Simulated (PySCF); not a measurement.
Record of a relaxation.

[Pd(CN)(CO)3]-, C4NO3Pd (charge -1 and singlet state).
Bonds: Pd1–C2, Pd1–C4, Pd1–C6, Pd1–C8, C2–N3, C4–O5, C6–O7, C8–O9.

Computed by this run: PBE0-D3(BJ)/def2-SVP geometry optimisation, gas phase, def2 core potentials past Kr (PySCF 2.14.0); density fitting, grid level 1; the optimiser is geomeTRIC in internal coordinates, started from a GFN2-xTB structure with every atom displaced at random (about 0.03 Å). The frame can shift and turn from step to step; on so coarse a grid that alone can change the energy by a few meV, and forces under 0.02 eV/Å are noise.

Step 0: E = -15237.5972 eV, largest atomic force 16.230 eV/Å
```
atom  x, y, z in Å  |  force x, y, z in eV/Å
Pd1     0.057   -0.078   -0.371   -0.165   0.955   0.240
C2      0.010    0.006    1.792    0.185  -0.088  -5.107
N3     -0.014    0.025    2.925   -0.110   0.091   4.703
C4      2.030   -0.023   -0.754  -16.195   0.826   0.658
O5      3.076   -0.072   -0.788   15.888  -0.782  -0.571
C6     -0.976    1.697   -0.733    2.260  -3.517   0.097
O7     -1.512    2.677   -0.731   -1.719   2.902   0.015
C8     -0.948   -1.654   -0.719   -1.848  -3.054   0.248
O9     -1.591   -2.647   -0.645    1.705   2.666  -0.282
```

Step 1: E = -15238.4917 eV, largest atomic force 4.161 eV/Å
```
atom  x, y, z in Å  |  force x, y, z in eV/Å
Pd1     0.036   -0.070   -0.361    0.050   0.716   0.042
C2      0.013    0.025    1.761    0.039  -0.096  -0.363
N3     -0.002    0.052    2.927   -0.008   0.033   0.230
C4      1.986   -0.008   -0.745   -4.154   0.047   0.232
O5      3.100   -0.061   -0.793    3.888  -0.133  -0.191
C6     -0.943    1.656   -0.721    0.641  -0.962   0.020
O7     -1.497    2.651   -0.722   -0.412   0.654   0.004
C8     -0.968   -1.672   -0.713   -0.328  -0.762   0.154
O9     -1.592   -2.643   -0.659    0.283   0.502  -0.129
```

Step 2: E = -15238.5760 eV, largest atomic force 0.984 eV/Å
```
atom  x, y, z in Å  |  force x, y, z in eV/Å
Pd1     0.027   -0.050   -0.348    0.025   0.334  -0.043
C2      0.020    0.030    1.757    0.000  -0.089   0.146
N3      0.012    0.056    2.926    0.003   0.023  -0.122
C4      1.950   -0.005   -0.740   -0.969  -0.159   0.065
O5      3.086   -0.056   -0.801    0.977   0.037  -0.075
C6     -0.924    1.640   -0.719    0.023  -0.132   0.006
O7     -1.486    2.638   -0.729   -0.052   0.114  -0.024
C8     -0.968   -1.677   -0.699    0.072  -0.032   0.134
O9     -1.585   -2.645   -0.671   -0.079  -0.096  -0.088
```

Step 3: E = -15238.5885 eV, largest atomic force 0.191 eV/Å
```
atom  x, y, z in Å  |  force x, y, z in eV/Å
Pd1     0.023   -0.034   -0.337    0.024   0.184  -0.045
C2      0.024    0.025    1.768   -0.007  -0.046   0.096
N3      0.020    0.048    2.937    0.004   0.012  -0.073
C4      1.941   -0.014   -0.740    0.065  -0.140   0.007
O5      3.086   -0.059   -0.815   -0.059   0.058  -0.015
C6     -0.928    1.646   -0.722   -0.081   0.030   0.039
O7     -1.494    2.645   -0.748    0.055  -0.062  -0.035
C8     -0.963   -1.678   -0.686    0.008  -0.012   0.088
O9     -1.577   -2.648   -0.682   -0.009  -0.025  -0.062
```

Step 4: E = -15238.5926 eV, largest atomic force 0.375 eV/Å
```
atom  x, y, z in Å  |  force x, y, z in eV/Å
Pd1     0.021   -0.020   -0.325    0.028   0.085  -0.038
C2      0.027    0.022    1.783   -0.002  -0.014   0.017
N3      0.026    0.041    2.951    0.002   0.004  -0.009
C4      1.936   -0.025   -0.741    0.366  -0.083  -0.004
O5      3.083   -0.063   -0.830   -0.369   0.042   0.008
C6     -0.933    1.648   -0.723   -0.052   0.029   0.060
O7     -1.498    2.646   -0.769    0.039  -0.051  -0.043
C8     -0.960   -1.673   -0.675   -0.031  -0.017   0.053
O9     -1.568   -2.646   -0.697    0.019   0.005  -0.044
```

Step 5: E = -15238.5954 eV, largest atomic force 0.395 eV/Å
```
atom  x, y, z in Å  |  force x, y, z in eV/Å
Pd1     0.020   -0.006   -0.305    0.011  -0.031  -0.027
C2      0.031    0.019    1.806    0.006   0.017  -0.040
N3      0.034    0.035    2.974    0.000  -0.004   0.038
C4      1.929   -0.038   -0.739    0.389  -0.002  -0.003
O5      3.074   -0.068   -0.850   -0.394   0.010   0.017
C6     -0.938    1.649   -0.720    0.008   0.005   0.067
O7     -1.503    2.645   -0.801   -0.004  -0.007  -0.046
C8     -0.957   -1.665   -0.665   -0.048  -0.006   0.019
O9     -1.558   -2.641   -0.725    0.033   0.019  -0.025
```

Step 6: E = -15238.5967 eV, largest atomic force 0.193 eV/Å
```
atom  x, y, z in Å  |  force x, y, z in eV/Å
Pd1     0.019    0.003   -0.284   -0.014  -0.109  -0.016
C2      0.036    0.019    1.829    0.012   0.030  -0.048
N3      0.043    0.032    2.997   -0.002  -0.008   0.042
C4      1.922   -0.047   -0.733    0.184   0.056   0.013
O5      3.064   -0.071   -0.868   -0.184  -0.017   0.002
C6     -0.941    1.647   -0.715    0.048  -0.002   0.052
O7     -1.506    2.639   -0.833   -0.035   0.018  -0.037
C8     -0.957   -1.657   -0.660   -0.033   0.019   0.005
O9     -1.549   -2.635   -0.759    0.024   0.014  -0.013
```

Step 7: E = -15238.5974 eV, largest atomic force 0.122 eV/Å
```
atom  x, y, z in Å  |  force x, y, z in eV/Å
Pd1     0.019    0.004   -0.267   -0.027  -0.119  -0.010
C2      0.041    0.020    1.846    0.012   0.024  -0.023
N3      0.052    0.033    3.014   -0.002  -0.007   0.019
C4      1.919   -0.049   -0.726   -0.058   0.066   0.032
O5      3.056   -0.070   -0.880    0.060  -0.025  -0.024
C6     -0.941    1.644   -0.708    0.048   0.009   0.027
O7     -1.508    2.631   -0.856   -0.035   0.013  -0.020
C8     -0.959   -1.652   -0.660   -0.001   0.044   0.006
O9     -1.545   -2.630   -0.789    0.003  -0.004  -0.007
```

Step 8: E = -15238.5979 eV, largest atomic force 0.204 eV/Å
```
atom  x, y, z in Å  |  force x, y, z in eV/Å
Pd1     0.018   -0.001   -0.257   -0.025  -0.076  -0.008
C2      0.047    0.020    1.857    0.009   0.009   0.008
N3      0.060    0.035    3.025   -0.001  -0.004  -0.007
C4      1.917   -0.046   -0.721   -0.195   0.041   0.040
O5      3.051   -0.066   -0.888    0.198  -0.018  -0.040
C6     -0.939    1.640   -0.701    0.021   0.026   0.003
O7     -1.512    2.621   -0.868   -0.016  -0.009  -0.002
C8     -0.963   -1.648   -0.662    0.024   0.045   0.012
O9     -1.547   -2.624   -0.811   -0.013  -0.015  -0.006
```

Step 9: E = -15238.5982 eV, largest atomic force 0.161 eV/Å
```
atom  x, y, z in Å  |  force x, y, z in eV/Å
Pd1     0.019   -0.007   -0.250   -0.013  -0.020  -0.006
C2      0.053    0.020    1.863    0.004  -0.003   0.020
N3      0.068    0.036    3.032    0.000   0.000  -0.016
C4      1.917   -0.041   -0.720   -0.156   0.011   0.027
O5      3.049   -0.063   -0.897    0.158  -0.007  -0.032
C6     -0.939    1.637   -0.695   -0.005   0.030  -0.008
O7     -1.517    2.613   -0.871    0.003  -0.023   0.008
C8     -0.965   -1.645   -0.664    0.025   0.022   0.012
O9     -1.551   -2.619   -0.824   -0.017  -0.011  -0.005
```

Step 10: E = -15238.5983 eV, largest atomic force 0.046 eV/Å
```
atom  x, y, z in Å  |  force x, y, z in eV/Å
Pd1     0.019   -0.009   -0.247   -0.001   0.011  -0.002
C2      0.058    0.019    1.867    0.001  -0.005   0.012
N3      0.075    0.034    3.035    0.001   0.001  -0.009
C4      1.916   -0.039   -0.722   -0.044  -0.003   0.007
O5      3.048   -0.062   -0.907    0.044   0.000  -0.013
C6     -0.939    1.636   -0.691   -0.010   0.016  -0.007
O7     -1.523    2.608   -0.869    0.006  -0.017   0.009
C8     -0.966   -1.643   -0.663    0.013  -0.001   0.006
O9     -1.555   -2.615   -0.828   -0.010  -0.001  -0.001
```

Step 11: E = -15238.5983 eV, largest atomic force 0.036 eV/Å
```
atom  x, y, z in Å  |  force x, y, z in eV/Å
Pd1     0.020   -0.009   -0.246    0.006   0.019   0.001
C2      0.063    0.018    1.868    0.000  -0.004   0.001
N3      0.080    0.032    3.036    0.001   0.000   0.000
C4      1.916   -0.037   -0.727    0.034  -0.006  -0.006
O5      3.048   -0.061   -0.917   -0.036   0.002   0.001
C6     -0.941    1.636   -0.687   -0.005  -0.002  -0.003
O7     -1.529    2.605   -0.864    0.001  -0.003   0.005
C8     -0.966   -1.642   -0.661    0.002  -0.013  -0.001
O9     -1.558   -2.612   -0.827   -0.003   0.006   0.002
```

Step 12: E = -15238.5983 eV, largest atomic force 0.045 eV/Å
```
atom  x, y, z in Å  |  force x, y, z in eV/Å
Pd1     0.021   -0.008   -0.246    0.006   0.013   0.001
C2      0.064    0.017    1.868    0.001  -0.002  -0.004
N3      0.082    0.031    3.036    0.001   0.000   0.003
C4      1.916   -0.037   -0.729    0.043  -0.004  -0.006
O5      3.048   -0.061   -0.922   -0.045   0.002   0.002
C6     -0.942    1.636   -0.686    0.001  -0.009   0.001
O7     -1.531    2.605   -0.861   -0.003   0.004   0.003
C8     -0.966   -1.642   -0.660   -0.001  -0.011  -0.002
O9     -1.559   -2.610   -0.825   -0.001   0.006   0.003
```

Step 13: E = -15238.5983 eV, largest atomic force 0.022 eV/Å
```
atom  x, y, z in Å  |  force x, y, z in eV/Å
Pd1     0.022   -0.007   -0.246    0.003   0.007   0.001
C2      0.065    0.017    1.868    0.001   0.000  -0.004
N3      0.082    0.031    3.036    0.001  -0.001   0.004
C4      1.917   -0.037   -0.731    0.019   0.000  -0.002
O5      3.048   -0.061   -0.926   -0.022   0.001  -0.002
C6     -0.942    1.635   -0.685    0.003  -0.010   0.002
O7     -1.533    2.604   -0.859   -0.005   0.007   0.002
C8     -0.965   -1.641   -0.659   -0.001  -0.007  -0.003
O9     -1.560   -2.609   -0.823   -0.001   0.004   0.003
```

Q: Summarise the path.

A: The energy falls by 23.09 kcal/mol from step 0 to step 13; nine tenths of that is first reached at step 2. It falls at every step. The largest force goes from 16.230 to 0.022 eV/Å. Among the bonds Pd1–C6 changes most, from 2.085 to 1.955 Å; the atoms move by 0.127 Å rms after alignment.

What follows is the cost of the whole optimisation. The run took 2.4 min wall on an Intel Xeon Platinum 8488C with one thread, on a shared host, and the process peaked at 0.56 GiB of memory.
